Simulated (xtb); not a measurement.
Species: adamantane-like cage (HGe)3(trifluoromethylGe)O6 (charge 0, multiplicity 1).

These are GFN2-xTB (xtb 6.7.1) values and carry that method's errors.

```
xtb start.xyz --ohess tight --gfn 2 --chrg 0 --uhf 0 --iterations 400

# start.xyz
17

Ge     0.594600     0.588900     0.590400
Ge     0.598900    -1.514800    -1.514200
Ge    -1.510400     0.600700    -1.509600
Ge    -1.511400    -1.512300     0.601100
O      1.539800    -0.459000    -0.455800
O     -0.450500     1.539100    -0.454300
O     -0.452600    -0.455200     1.539300
O     -2.437600    -0.449000    -0.451600
O     -0.455800    -2.439200    -0.451400
O     -0.451300    -0.454800    -2.438200
H      1.458900    -2.369400    -2.362700
H     -2.356800     1.463600    -2.362400
H     -2.366100    -2.359600     1.464500
C      1.743700     1.746500     1.743500
F      2.423600     2.625100     1.015600
F      2.622400     1.023100     2.428000
F      1.010800     2.426400     2.617700
```

Output:

```
[...]
        43                         -0.2216800              -6.0322
        44                         -0.2105765              -5.7301
        45                         -0.1975804              -5.3764
        46                         -0.1975698              -5.3761
        47                         -0.1302423              -3.5441
        48                         -0.1106090              -3.0098
        49                         -0.1105736              -3.0089
        50                         -0.0838382              -2.2814
        51                         -0.0580691              -1.5801
       ...                                ...                  ...
        79                          1.3332868              36.2806
      -------------------------------------------------------------
                  HL-Gap            0.2303026 Eh            6.2669 eV
             Fermi-level           -0.3695402 Eh          -10.0557 eV

     #   Z          covCN         q      C6AA      α(0)
     1  32 Ge       4.443     0.497   161.317    22.790
     2  32 Ge       4.429     0.477   161.721    22.819
     3  32 Ge       4.429     0.477   161.721    22.819
     4  32 Ge       4.429     0.477   161.721    22.819
     5   8 O        1.559    -0.373    20.390     6.093
     6   8 O        1.559    -0.373    20.390     6.092
     7   8 O        1.560    -0.373    20.390     6.092
     8   8 O        1.560    -0.368    20.309     6.080
     9   8 O        1.560    -0.368    20.309     6.080
    10   8 O        1.560    -0.368    20.309     6.080
    11   1 H        0.942     0.113     1.673     2.022
    12   1 H        0.942     0.113     1.673     2.022
    13   1 H        0.942     0.113     1.673     2.022
    14   6 C        3.234     0.422    19.304     7.130
    15   9 F        0.802    -0.155    10.779     3.878
    16   9 F        0.802    -0.155    10.779     3.878
    17   9 F        0.802    -0.155    10.780     3.879

 Mol. C6AA /au·bohr⁶  :       8999.522473
 Mol. C8AA /au·bohr⁸  :     463615.187435
 Mol. α(0) /au        :        152.597496

Wiberg/Mayer (AO) data.
largest (>0.10) Wiberg bond orders for each atom

 ---------------------------------------------------------------------------
     #   Z sym  total        # sym  WBO       # sym  WBO       # sym  WBO
 ---------------------------------------------------------------------------
     1  32 Ge   3.922 --     5 O    1.054     7 O    1.054     6 O    1.054
                            14 C    0.628
     2  32 Ge   3.779 --     9 O    1.042    10 O    1.042     5 O    1.002
                            11 H    0.734
     3  32 Ge   3.779 --    10 O    1.042     8 O    1.042     6 O    1.002
                            12 H    0.734
     4  32 Ge   3.779 --     8 O    1.042     9 O    1.042     7 O    1.002
                            13 H    0.734
     5   8 O    2.389 --     1 Ge   1.054     2 Ge   1.002
     6   8 O    2.389 --     1 Ge   1.054     3 Ge   1.002
     7   8 O    2.389 --     1 Ge   1.054     4 Ge   1.002
     8   8 O    2.397 --     4 Ge   1.042     3 Ge   1.042
     9   8 O    2.397 --     2 Ge   1.042     4 Ge   1.042
    10   8 O    2.397 --     3 Ge   1.042     2 Ge   1.042
    11   1 H    0.974 --     2 Ge   0.734
    12   1 H    0.974 --     3 Ge   0.734
    13   1 H    0.974 --     4 Ge   0.734
    14   6 C    3.810 --    16 F    0.985    15 F    0.985    17 F    0.985
                             1 Ge   0.628
    15   9 F    1.161 --    14 C    0.985
    16   9 F    1.161 --    14 C    0.985
    17   9 F    1.161 --    14 C    0.985
 ---------------------------------------------------------------------------

Topologies differ in total number of bonds
Writing topology from bond orders to xtbtopo.mol

molecular dipole:
                 x           y           z       tot (Debye)
 q only:       -0.827      -0.827      -0.826
   full:       -0.651      -0.650      -0.650       2.862
molecular quadrupole (traceless):
                xx          xy          yy          xz          yz          zz
 q only:       -0.000      -3.721      -0.004      -3.717      -3.719       0.005
  q+dip:       -0.000      -4.165      -0.005      -4.160      -4.162       0.005
   full:       -0.001      -3.405      -0.004      -3.402      -3.404       0.005

           -------------------------------------------------
          |                Geometry Summary                 |
           -------------------------------------------------

      molecular mass/u    :      458.5363978
   center of mass at/Å    :       -0.0952863      -0.0952302      -0.0951854
  moments of inertia/u·Å² :        0.1018594E+04   0.2003854E+04   0.2003870E+04
rotational constants/cm⁻¹ :        0.1654991E-01   0.8412603E-02   0.8412540E-02

 * 19 selected distances

     #   Z          #   Z                                           value/Å
     1  32 Ge       5   8 O                                       1.7554861
     2  32 Ge       5   8 O                                       1.7668520
     1  32 Ge       6   8 O                                       1.7555181
     3  32 Ge       6   8 O                                       1.7667362
     1  32 Ge       7   8 O                                       1.7554644
     4  32 Ge       7   8 O                                       1.7667466
     3  32 Ge       8   8 O                                       1.7583957
     4  32 Ge       8   8 O                                       1.7579637
     2  32 Ge       9   8 O                                       1.7579928
     4  32 Ge       9   8 O                                       1.7584309
     2  32 Ge      10   8 O                                       1.7583341
     3  32 Ge      10   8 O                                       1.7580003
     2  32 Ge      11   1 H                                       1.4811079
     3  32 Ge      12   1 H                                       1.4811183
     4  32 Ge      13   1 H                                       1.4810733
     1  32 Ge      14   6 C                                       1.9970616 (max)
    14   6 C       15   9 F                                       1.3284177
    14   6 C       16   9 F                                       1.3283537 (min)
    14   6 C       17   9 F                                       1.3284842

 * 4 distinct bonds (by element types)

   Z      Z             #   av. dist./Å        max./Å        min./Å
   6 C    9 F           3     1.3284186     1.3284842     1.3283537
   1 H   32 Ge          3     1.4810998     1.4811183     1.4810733
   6 C   32 Ge          1     1.9970616     1.9970616     1.9970616
   8 O   32 Ge         12     1.7596601     1.7668520     1.7554644

           -------------------------------------------------
          |               Frequency Printout                |
           -------------------------------------------------
 projected vibrational frequencies (cm⁻¹)
eigval :       -0.00    -0.00    -0.00    -0.00     0.00     0.00
eigval :       13.83    45.85    45.90   159.49   170.14   170.15
eigval :      204.31   204.32   214.46   219.60   219.61   230.28
eigval :      230.29   262.27   328.17   336.88   336.89   351.23
eigval :      407.75   424.27   424.28   440.74   440.77   443.53
eigval :      462.68   462.72   482.14   482.20   502.60   572.46
eigval :      584.11   584.15   592.27   595.73   595.74   613.48
eigval :      633.04   633.08   664.85  1085.83  1086.19  1088.56
eigval :     2086.71  2089.67  2089.88
 reduced masses (amu)
   1: 37.93   2: 43.70   3: 54.13   4: 50.91   5: 48.41   6: 49.38   7: 22.09   8: 38.10
   9: 38.11  10: 35.96  11: 53.28  12: 53.29  13: 21.88  14: 21.89  15: 22.82  16: 61.43
  17: 61.43  18: 28.65  19: 28.65  20: 61.66  21: 31.50  22: 26.34  23: 26.34  24: 53.45
  25: 19.61  26: 18.26  27: 18.25  28: 21.17  29: 21.17  30: 16.49  31: 20.17  32: 20.17
  33: 23.20  34: 23.20  35: 16.00  36: 14.49  37: 10.59  38: 10.59  39:  8.26  40:  8.59
  41:  8.58  42: 15.71  43: 20.47  44: 20.48  45: 19.74  46: 14.14  47: 14.14  48: 14.88
  49:  1.96  50:  1.97  51:  1.97
 IR intensities (km·mol⁻¹)
   1:  0.09   2:  0.09   3:  0.06   4:  0.00   5:  0.08   6:  0.02   7:  0.00   8:  0.78
   9:  0.78  10:  3.77  11:  0.00  12:  0.00  13:  0.02  14:  0.02  15:  0.00  16: 29.30
  17: 29.31  18:  1.17  19:  1.17  20: 30.88  21: 72.97  22: 55.50  23: 55.49  24:  2.24
  25:  0.00  26:  4.07  27:  4.05  28:  0.58  29:  0.59  30:  0.02  31: 26.44  32: 26.46
  33: 25.52  34: 25.60  35:  0.02  36:718.44  37:286.01  38:285.88  39:  0.01  40: 10.37
  41: 10.19  42:327.96  43:437.86  44:438.03  45: 25.77  46:259.89  47:259.92  48:229.87
  49: 49.95  50:234.27  51:233.95
 Raman intensities (Ä⁴*amu⁻¹)
   1:  0.00   2:  0.00   3:  0.00   4:  0.00   5:  0.00   6:  0.00   7:  0.00   8:  0.00
   9:  0.00  10:  0.00  11:  0.00  12:  0.00  13:  0.00  14:  0.00  15:  0.00  16:  0.00
  17:  0.00  18:  0.00  19:  0.00  20:  0.00  21:  0.00  22:  0.00  23:  0.00  24:  0.00
  25:  0.00  26:  0.00  27:  0.00  28:  0.00  29:  0.00  30:  0.00  31:  0.00  32:  0.00
  33:  0.00  34:  0.00  35:  0.00  36:  0.00  37:  0.00  38:  0.00  39:  0.00  40:  0.00
  41:  0.00  42:  0.00  43:  0.00  44:  0.00  45:  0.00  46:  0.00  47:  0.00  48:  0.00
Refinement of some symmetry elements was terminated before convergence was reached.
Some symmetry elements may remain unidentified.
Molecule has the following symmetry elements: (C3)
It seems to be the C3 point group
  49:  0.00  50:  0.00  51:  0.00
 output can be read by thermo (or use thermo option).
 writing <g98.out> molden fake output.
 recommended (thermochemical) frequency scaling factor: 1.0
           -------------------------------------------------
          |             Thermodynamic Functions             |
           -------------------------------------------------

c3  symmetry found (for desy threshold:  0.10E+00) used in thermo

          ...................................................
          :                      SETUP                      :
          :.................................................:
          :  # frequencies                          45      :
          :  # imaginary freq.                       0      :
          :  linear?                             false      :
          :  only rotor calc.                    false      :
          :  symmetry                               c3      :
          :  rotational number                       3      :
          :  scaling factor                  1.0000000      :
          :  rotor cutoff                   50.0000000 cm⁻¹ :
          :  imag. cutoff                  -20.0000000 cm⁻¹ :
          :.................................................:

    mode    ω/cm⁻¹     T·S(HO)/kcal·mol⁻¹    T·S(FR)/kcal·mol⁻¹   T·S(vib)
   ------------------------------------------------------------------------
       1     13.83    -2.19635 (  0.58%)    -1.43702 ( 99.42%)    -1.44144
       2     45.85    -1.48746 ( 41.41%)    -1.08218 ( 58.59%)    -1.25002
       3     45.90    -1.48683 ( 41.52%)    -1.08186 ( 58.48%)    -1.24999
       4    159.49    -0.76201 ( 99.04%)    -0.71290 (  0.96%)    -0.76154
       5    170.14    -0.72567 ( 99.26%)    -0.69375 (  0.74%)    -0.72544
       6    170.15    -0.72566 ( 99.26%)    -0.69374 (  0.74%)    -0.72542
       7    204.31    -0.62429 ( 99.64%)    -0.63953 (  0.36%)    -0.62435
       8    204.32    -0.62427 ( 99.64%)    -0.63952 (  0.36%)    -0.62433
       9    214.46    -0.59791 ( 99.71%)    -0.62518 (  0.29%)    -0.59799
      10    219.60    -0.58508 ( 99.73%)    -0.61816 (  0.27%)    -0.58517
      11    219.61    -0.58507 ( 99.73%)    -0.61815 (  0.27%)    -0.58516
      12    230.28    -0.55956 ( 99.78%)    -0.60410 (  0.22%)    -0.55966
      13    230.29    -0.55952 ( 99.78%)    -0.60408 (  0.22%)    -0.55962
      14    262.27    -0.49093 ( 99.87%)    -0.56556 (  0.13%)    -0.49103
   ------------------------------------------------------------------------

   temp. (K)  partition function   enthalpy   heat capacity  entropy
                                   cal/mol     cal/K/mol   cal/K/mol   J/K/mol
 298.15  VIB  0.107E+07             9218.156     56.244     54.380
         ROT  0.163E+07              888.752      2.981     31.405
         INT  0.174E+13            10106.908     59.225     85.785
         TR   0.950E+28             1481.254      4.968     44.237
         TOT                       11588.1624    64.1930   130.0224   544.0137

       T/K    H(0)-H(T)+PV         H(T)/Eh          T*S/Eh         G(T)/Eh
   ------------------------------------------------------------------------
    298.15    0.184669E-01    0.738562E-01    0.617778E-01    0.120784E-01
   ------------------------------------------------------------------------

         :::::::::::::::::::::::::::::::::::::::::::::::::::::
         ::                  THERMODYNAMIC                  ::
         :::::::::::::::::::::::::::::::::::::::::::::::::::::
         :: total free energy         -50.276189471826 Eh   ::
         ::.................................................::
         :: total energy              -50.288267842565 Eh   ::
         :: zero point energy           0.055389292077 Eh   ::
         :: G(RRHO) w/o ZPVE           -0.043310921338 Eh   ::
         :: G(RRHO) contrib.            0.012078370739 Eh   ::
         :::::::::::::::::::::::::::::::::::::::::::::::::::::

optimized geometry written to: xtbopt.xyz

           -------------------------------------------------
          | TOTAL ENERGY              -50.288267842565 Eh   |
          | TOTAL ENTHALPY            -50.214411638221 Eh   |
          | TOTAL FREE ENERGY         -50.276189471826 Eh   |
          | GRADIENT NORM               0.000319104272 Eh/α |
          | HOMO-LUMO GAP               6.266853234552 eV   |
           -------------------------------------------------

------------------------------------------------------------------------
```

Cost: around 5 core-seconds (rough).
